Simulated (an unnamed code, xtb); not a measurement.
# Ligand exchange: C3H10Si + C2H6O2Si → C2H10Si2 + C3H6O2

Species: C3H10Si `CC[SiH2]C`, singlet; C2H6O2Si `CC(=O)O[SiH3]`, singlet; C2H10Si2 `CC[SiH2][SiH3]`, singlet; C3H6O2 (methyl acetate) `COC(C)=O`, singlet. The partners trade CH3 for SiH3: Si–CH3 and O–SiH3 bonds give way to Si–SiH3 and O–CH3.

Shapes, held fixed at every level: PBE0-D4/def2-TZVP. Flexible molecules stand in one conformer, not always the lowest. Programs: unnamed code, xtb 6.7.1. The zero-point and thermal change to 298 K, harmonic and unscaled (PBE0-D4/def2-TZVP), is +2.9 kJ/mol.

```tsv
level	kind	ΔH(298 K) (kJ/mol)	less CCSD(T)/CBS estimate	core time (sum over the molecules)
GFN0-xTB	semi-empirical	+92.2	-74.9	–
PBE-D4/def2-TZVPP	GGA	+140.8	-26.3	39 s
r2SCAN-D4/def2-TZVPP	meta-GGA	+159.2	-7.9	70 s
B3LYP-D4/def2-TZVPP	global hybrid	+159.6	-7.5	74 s
wB97M-V/def2-TZVPP	range-separated hybrid	+169.5	+2.4	2.8 min
wB97X-V/def2-TZVPP	range-separated hybrid	+158.9	-8.2	1.9 min
MP2/def2-SVP	perturbation theory	+157.6	-9.5	–
CCSD(T)/def2-TZVPP	coupled cluster or CI	+164.1	-3.0	39 min
CCSD(T)/CBS estimate	coupled cluster or CI	+167.1	0.0	46 min
```

The highest level, CCSD(T)/CBS estimate, gives ΔH(298 K) = +167.1 kJ/mol; the levels span +92.2 to +169.5. GFN0-xTB strays far from the other rows. The column of differences is taken from that level and isn't an error. No measured value is set beside it here. The CBS estimate extrapolates MP2 from def2-TZVPP and def2-QZVPP and adds CCSD(T) − MP2 in the triple-zeta set, cores frozen. Core time is wall time times threads, on shared x86 and Arm servers, and rough.

Run times: CCSD(T)/def2-TZVPP single point in the unnamed code (4 runs, 11 to 14 atoms), 76 s to 2.6 min each on 4 threads. The times give a sense of scale. Some hosts were shared, and the unnamed code was a development build.
